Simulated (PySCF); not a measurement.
Geometry:
| atom | x (Å) | y (Å) | z (Å) |
| --- | --- | --- | --- |
| Ge1 | 1.607 | 0.227 | 0.253 |
| N2 | 0.100 | -0.441 | -0.550 |
| Ge3 | -1.635 | -0.123 | -0.042 |
| H4 | 2.787 | -0.706 | -0.079 |
| H5 | 1.964 | 1.660 | -0.212 |
| H6 | 1.328 | 0.246 | 1.766 |
| H7 | 0.216 | -0.711 | -1.523 |
| H8 | -2.509 | -1.287 | -0.548 |
| H9 | -2.202 | 1.203 | -0.605 |
| H10 | -1.639 | -0.058 | 1.495 |

How the numbers were obtained: shieldings: GIAO PBE0/pcSseg-1, PBE0-D3(BJ)/def2-SVP structure, in PySCF 2.14 (rapidly exchanging positions averaged, isolated molecule, single conformer, no relativistic terms).

Shifts are taken against calculated references (same method and geometry level): TMS for 1H; 73Ge vs GeMe4; NH3 for 15N.

```tsv
atoms	nucleus	count	Hirshfeld charge	δ (ppm)
Ge1/Ge3	73Ge	2	0.34	-125
H4/H5/H6/H8/H9/H10	1H	6	-0.07	4.77
N2	15N	1	-0.34	?
H7	1H	1	0.10	?
```

Question: Fill in the missing shifts.

Answer: 
- H7: -1.51 ppm, hydrogen on a nitrogen bonded to 2 Ge; exchangeable; this is the value without hydrogen bonding to other molecules
- N2: -15.8 ppm, nitrogen bonded to 2 Ge, H

Relativistic effects, spin–orbit coupling among them, are left out; they matter for Ge and for the light atoms bonded to it. OH/NH shifts are gas-phase values; hydrogen bonding in solution moves them, usually downfield. Experimental scales use liquid or dissolved standards, which lie at an offset from isolated NH3 (liquid NH3: subtract about 20 ppm).

The PBE0/pcSseg-1 NMR shielding run behind this (10 atoms in its input) took 9.3 s on one thread (processor not recorded).
